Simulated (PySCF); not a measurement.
C4H7, SMILES [CH2]C(=C)C (connectivity only; charge and spin as stated), charge +1, multiplicity 1. Atoms are numbered in the order given.

```xyz
11

C     -0.8000     0.0014    -1.1708
C     -0.0452    -0.0007     0.0000
C     -0.8000     0.0014     1.1708
C      1.4599     0.0000     0.0000
H     -0.3242     0.0315    -2.1587
H     -1.8953    -0.0199    -1.1447
H     -0.3242     0.0315     2.1587
H     -1.8953    -0.0199     1.1447
H      1.8588     0.5007    -0.8928
H      1.8338    -1.0374     0.0000
H      1.8588     0.5007     0.8928
```
Charge +1, spin multiplicity 1.

Geometry optimised at B3LYP-D3(BJ)/def2-SVP. The multiplicity is an assumed one; other spin states were not compared. The isomer is the one that the SMILES or the coordinates give; other isomers of the formula were not compared.

All values below come from ωB97X/def2-TZVP (PySCF).

ESP charges are fitted to the potential on shells at 1.4 to 2.0 van der Waals radii. Atomic charges (e):

| atom | ESP fit | Löwdin | meta-Löwdin | Mulliken | IAO |
|---|---|---|---|---|---|
| C1 | -0.09 | 0.17 | 0.06 | -0.03 | 0.00 |
| C2 | 0.29 | -0.23 | 0.04 | -0.01 | 0.02 |
| C3 | -0.09 | 0.17 | 0.06 | -0.03 | 0.00 |
| C4 | -0.57 | -0.23 | -0.35 | -0.37 | -0.44 |
| H5 | 0.23 | 0.17 | 0.19 | 0.23 | 0.22 |
| H6 | 0.20 | 0.16 | 0.18 | 0.22 | 0.21 |
| H7 | 0.23 | 0.17 | 0.19 | 0.23 | 0.22 |
| H8 | 0.20 | 0.16 | 0.18 | 0.22 | 0.21 |
| H9 | 0.20 | 0.15 | 0.15 | 0.17 | 0.18 |
| H10 | 0.21 | 0.16 | 0.16 | 0.19 | 0.19 |
| H11 | 0.20 | 0.15 | 0.15 | 0.17 | 0.18 |

Q: Give the Mayer and Wiberg (Löwdin basis) orders of the bonds. (The exact figures need the calculation; the answer reports its results.)

A: 
```
bond    Mayer  Wiberg
------  -----  ------
C1–C2    1.40    1.65
C2–C3    1.40    1.65
C2–C4    0.93    1.23
C1–H5    0.94    0.88
C1–H6    0.95    0.88
C3–H7    0.94    0.88
C3–H8    0.95    0.88
C4–H9    0.97    0.88
C4–H10   0.94    0.87
C4–H11   0.97    0.88
```
